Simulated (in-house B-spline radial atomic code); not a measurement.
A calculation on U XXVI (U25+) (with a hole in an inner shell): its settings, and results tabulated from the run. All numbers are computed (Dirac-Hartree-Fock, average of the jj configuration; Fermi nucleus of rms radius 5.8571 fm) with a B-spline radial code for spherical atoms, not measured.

In the input, a minus or plus after the letter marks the j = l - 1/2 or j = l + 1/2 subshell.

Command:
```bash
python run_scf.py task.json out
```
Settings (nuclear radius in fm, mass in u):
```
Z                92
configuration    1s2 2s2 2p6 3s2 3p6 3d10 4s2 4p-1 4p+4 4d10 4f14 5s2 5p6
hamiltonian      dirac
method           hf
spin_polarised   False
nucleus          fermi
rms_radius       5.8571
atomic_mass      238.05079
speed_of_light   137.035999084
```

Output (hartree, bohr):
```
 radial grid: 61 intervals, B-splines of order 8, outer radius 5.642 bohr

 iter        energy (Eh)    residual
    1      -27572.389516    5.35e+00
    2      -27730.806507    3.19e+00
    3      -27763.990847    9.04e-01
    4      -27767.303589    2.92e-01
    5      -27767.570212    1.04e-01
    6      -27767.628818    4.19e-03
    7      -27767.628848    4.38e-04
    8      -27767.628849    3.44e-05
    9      -27767.628849    6.17e-07

 total energy                    -27767.62885
 kinetic                           33967.8968
 electron-nucleus                 -70012.4008
 electron-electron                  8276.8752

 first-order corrections (not in the total)
   Gaunt                            41.6975
   retardation                      -4.3884
   frequency dependence             -1.0106
   self-energy                      33.8683
   Uehling                          -8.4363
   Wichmann-Kroll                    0.4494
   recoil                            0.0367

 orbital      occ     eigenvalue          <r>       <r^2>       <1/r>     <1/r^2>       <r^4>       r_max    small
 1s1/2      2.000     -4304.2234    0.0136579 0.000262013     122.412     40893.5 1.96326e-07    0.008132  1.27e-01
 2s1/2      2.000      -830.7884    0.0565108  0.00385517     30.9702     6496.28 2.65947e-05     0.04854  3.00e-02
 2p1/2      2.000      -801.0441    0.0458232  0.00266303      30.885     2077.06 1.52854e-05      0.0347  3.01e-02
 2p3/2      4.000      -660.2324    0.0559958  0.00382262     22.7846     713.025 2.87704e-05     0.04358  2.55e-02
 3s1/2      2.000      -230.5296     0.146847   0.0248402     11.2961     1537.98 0.000938258      0.1368  1.03e-02
 3p1/2      2.000      -216.9812      0.13822   0.0224044     11.1797     508.584 0.000803021      0.1268  1.03e-02
 3p3/2      4.000      -184.2135     0.156235   0.0283975     9.05989     178.277  0.00126538      0.1443  8.95e-03
 3d3/2      4.000      -162.9997     0.134934   0.0213668     8.93994     100.712 0.000804973      0.1111  8.80e-03
 3d5/2      6.000      -156.3998     0.140324   0.0229827     8.50758      89.127 0.000918772      0.1158  8.46e-03
 4s1/2      2.000       -77.0555     0.317624    0.113899     4.85944     420.853   0.0184981      0.3038  3.78e-03
 4p1/2      1.000       -71.2367     0.317011    0.114511     4.74156      138.21   0.0192583      0.3002  3.67e-03
 4p3/2      4.000       -62.2621      0.34936    0.138512     4.04995     49.9296   0.0277621      0.3325  3.22e-03
 4d3/2      4.000       -52.2675     0.345745    0.137494     3.86424       27.09    0.028814      0.3206  2.99e-03
 4d5/2      6.000       -50.8236     0.355411    0.145021     3.72048     24.1178   0.0319054      0.3299  2.88e-03
 4f5/2      6.000       -37.9681     0.339836     0.13394     3.47215     14.5309   0.0306748      0.2791  2.55e-03
 4f7/2      8.000       -37.6052     0.344496    0.137427     3.41719     14.0183   0.0321434      0.2833  2.50e-03
 5s1/2      2.000       -33.1540     0.629547    0.441031     2.28783     121.358    0.264372      0.6141  1.37e-03
 5p1/2      2.000       -30.3452     0.644157    0.464029     2.22422     40.4011    0.296111      0.6279  1.33e-03
 5p3/2      4.000       -27.8455     0.699281    0.545037      1.9623     14.9184    0.404562      0.6836  1.17e-03
```

Run time, properties included: 0.76 s on 1 thread of Arm Neoverse V2, with other jobs on the host.

For the Dirac Hamiltonian the kinetic term is c α·p + (β - 1)c².
